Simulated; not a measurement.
Ionisation ladder of rubidium, from Rb IV to Rb XIV. Each ion is in the ground configuration listed by NIST, and IE = E(next ion) - E(this ion). Method: Dirac Kohn-Sham, PBEsol, spin-unpolarised, spherical densities, finite nucleus; open shells fill j = l - 1/2 first; Fermi nuclear charge, rms radius 4.2036 fm; computed with a radial shooting solver on a logarithmic mesh with Libxc functionals.

Rb IV: configuration [Ar] 3d10 4s2 4p4; E (hartree) -2976.95763; IE, Delta-SCF (eV) 53.137; <r> HOMO (bohr) 1.58; IE, NIST (eV) 52.2; kind semi-emp.; error (eV) +0.937
Rb V: configuration [Ar] 3d10 4s2 4p3; E (hartree) -2975.00487; IE, Delta-SCF (eV) 67.217; <r> HOMO (bohr) 1.52; IE, NIST (eV) 68.4; kind theory; error (eV) -1.223
Rb VI: configuration [Ar] 3d10 4s2 4p2; E (hartree) -2972.53469; IE, Delta-SCF (eV) 83.315; <r> HOMO (bohr) 1.45; IE, NIST (eV) 83; kind theory; error (eV) +0.415
Rb VII: configuration [Ar] 3d10 4s2 4p1; E (hartree) -2969.47290; IE, Delta-SCF (eV) 98.735; <r> HOMO (bohr) 1.41; IE, NIST (eV) 98.67; kind semi-emp.; error (eV) +0.065
Rb VIII: configuration [Ar] 3d10 4s2; E (hartree) -2965.84447; IE, Delta-SCF (eV) 134.04; <r> HOMO (bohr) 1.27; IE, NIST (eV) 132.8; kind semi-emp.; error (eV) +1.2
Rb IX: configuration [Ar] 3d10 4s1; E (hartree) -2960.91874; IE, Delta-SCF (eV) 151.26; <r> HOMO (bohr) 1.25; IE, NIST (eV) 150.63; kind exp.; error (eV) +0.6
Rb X: configuration [Ar] 3d10; E (hartree) -2955.35994; IE, Delta-SCF (eV) 276.73; <r> HOMO (bohr) 0.513; IE, NIST (eV) 277.1; kind exp.; error (eV) -0.4
Rb XI: configuration [Ar] 3d9; E (hartree) -2945.19025; IE, Delta-SCF (eV) 317.37; <r> HOMO (bohr) 0.499; IE, NIST (eV) 313; kind theory; error (eV) +4.3
Rb XII: configuration [Ar] 3d8; E (hartree) -2933.52710; IE, Delta-SCF (eV) 359.80; <r> HOMO (bohr) 0.486; IE, NIST (eV) 356; kind theory; error (eV) +3.8
Rb XIII: configuration [Ar] 3d7; E (hartree) -2920.30459; IE, Delta-SCF (eV) 403.98; <r> HOMO (bohr) 0.474; IE, NIST (eV) 400; kind theory; error (eV) +4.0
Rb XIV: configuration [Ar] 3d6; E (hartree) -2905.45872; IE, Delta-SCF (eV) 449.85; <r> HOMO (bohr) 0.462; IE, NIST (eV) 443; kind theory; error (eV) +6.8

Reference values: NIST Atomic Spectra Database (exp. = measured, semi-emp. = semi-empirical, theory = theoretical value adopted there). Errors are taken from the NIST values before rounding. The ionisation energy per charge of the ion left behind rises most, in proportion, at Rb X ([Ar] 3d10), from 16.807 to 27.673 eV. Against the entries that are not theoretical the mean signed error is +0.6 % and the largest +1.8 %. Spin polarisation and multiplet splitting are left out, so open shells lie too high by an amount that depends on their filling.

Beside tabulated values, note that spin-unpolarised runs miss the spin-polarisation part of the exchange energy of open shells.

Time and hardware: 12 timed runs behind this needed 0.08 to 4.2 s of wall time each (median 0.095 s), on one thread (processor not recorded).
